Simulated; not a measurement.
A nudged elastic band was laid between two geometries of H2Se + H3Si (7 atoms, charge 0, multiplicity 2).

These are results of UKS BHLYP-D4/def2-SVP, not measurements.

```json
{
  "movable images": "5",
  "climbing image": "yes",
  "spring": "5.0 eV/Å²",
  "optimiser": "quadratic models (default)",
  "start path": "through a guess of the saddle point",
  "force threshold": "0.05 eV/Å",
  "iteration limit": "60",
  "end points": "relaxed"
}
```

Initial state:

```xyz
7
Properties=species:S:1:pos:R:3
H -0.737 -0.530 1.152
Se -1.127 -1.059 2.461
Si 0.281 0.556 -1.349
H 0.262 -1.118 2.908
H -0.617 0.105 -2.436
H 1.649 0.015 -1.513
H 0.290 2.031 -1.223
```

Final state:

```xyz
7
Properties=species:S:1:pos:R:3
H -0.530 -0.077 0.124
Se -1.097 -1.151 2.685
Si 0.147 0.444 -1.088
H 0.363 -1.063 2.739
H -0.621 0.046 -2.288
H 1.514 -0.120 -1.162
H 0.224 1.920 -1.010
```

Question: Which bonds break or form, and what moves?

Answer: Bonds broken: H1–Se2. Bonds formed: H1–Si3. H2Se + H3Si becomes H4Si + HSe.

Question: What energy profile does the band end with?

Answer: The forces met the threshold. The highest image is number 2 of 0 to 6, 4.4 kJ/mol above the first end and 58.3 kJ/mol above the last; the last end lies 53.9 kJ/mol below the first. A vibrational analysis at the climbing image gives one clearly imaginary mode, 175i cm⁻¹, and a faint second one (30i cm⁻¹) that may be numerical noise or a soft torsion: probably a first-order saddle point.

| image | path coordinate (Å) | energy (kJ/mol) | H1–Se2 (Å) | H1–Si3 (Å) |
| --- | --- | --- | --- | --- |
| 0 | 0.00 | 0.0 | 1.46 | 2.91 |
| 1 | 0.51 | 1.2 | 1.48 | 2.55 |
| 2 | 1.02 | 4.4 | 1.54 | 2.09 |
| 3 | 1.33 | -16.1 | 1.87 | 1.70 |
| 4 | 1.64 | -49.0 | 2.30 | 1.50 |
| 5 | 1.95 | -53.2 | 2.63 | 1.48 |
| 6 | 2.26 | -53.9 | 2.83 | 1.48 |

Question: What is the geometry of the highest image?

Answer: 
```xyz
7
Properties=species:S:1:pos:R:3
H -0.569 -0.335 0.725
Se -1.045 -0.908 2.075
Si 0.198 0.436 -1.057
H 0.333 -0.978 2.558
H -0.695 -0.017 -2.146
H 1.566 -0.109 -1.214
H 0.212 1.911 -0.941
```

The band took 8 iterations and about 4 core-minutes.

Run time: 110 s on 2 threads of Arm Neoverse V1 (shared host), peak memory 0.22 GiB.
